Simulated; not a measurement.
## Reading a saddle point

A first-order saddle point of GaNH₃ClO, closed shell, PBE0-D4/def2-TZVP, with one imaginary mode of 830i cm⁻¹:

```
7
angstrom
Ga -0.3112 0.7261 0.4318
O 0.3054 -1.1953 0.4723
N 0.4133 0.5371 -1.1492
H 0.5909 -0.7686 -0.5236
Cl -1.3596 1.3391 2.1506
H -0.3220 -1.9190 0.3936
H 0.6832 1.2807 -1.7755
```

Computed with an electronic-structure code (basis: def2-TZVPP and def2-QZVPP); correlated methods freeze the cores. Filled d shells of the heavier atoms are correlated. The def2 sets are not built for correlating such inner shells, so the correlated values are less sure here. Extrapolation: Hartree–Fock as exp(−7.88 √X), correlation as X^−2.97.

(1) Which contacts change along the imaginary mode, and what lies on either side? (Judge from chemistry; the calculation decides.)

(2) Which side is lower, and how far does the saddle lie above each? (To be estimated.)

No T1 diagnostic of these runs exceeds 0.018.

## Answers

(1) Computed: The step is GaNH₃ClO ([NH2][Ga]([OH])[Cl]) → GaNHCl ([NH][Ga][Cl]) + H₂O (still joined by a long Ga–O bond), with the molecules in contact on both sides. Shortening one way: O2–H4; lengthening the same way: Ga1–O2, N3–H4.
```csv
pair,one side (Å),saddle (Å),other side (Å)
O2–H4,3.31,1.12,0.99
Ga1–O2,1.77,2.02,2.11
N3–H4,1.01,1.46,1.95
```

(2) By the calculation: The side with Ga1–O2, N3–H4 short is lower by 55.31 kcal/mol; the saddle lies 59.35 kcal/mol above it and 4.04 kcal/mol above the other (CCSD(T) at an estimated basis limit (MP2 extrapolated from triple and quadruple zeta, plus CCSD(T) − MP2 in triple zeta); electronic energies).

Labels in which every atom is bracketed show which atoms are joined, not bond orders.

For scale, one of the runs: CCSD(T)/def2-TZVPP, 194 basis functions, launched by `dft run in.yaml --threads 4 --pin off --events-out ev --progress --plain --max-ram 9574MiB`. Time: 100 s of wall clock on 4 CPU threads of an Intel Xeon; the host was shared. Peak host memory: 2.2 GiB.
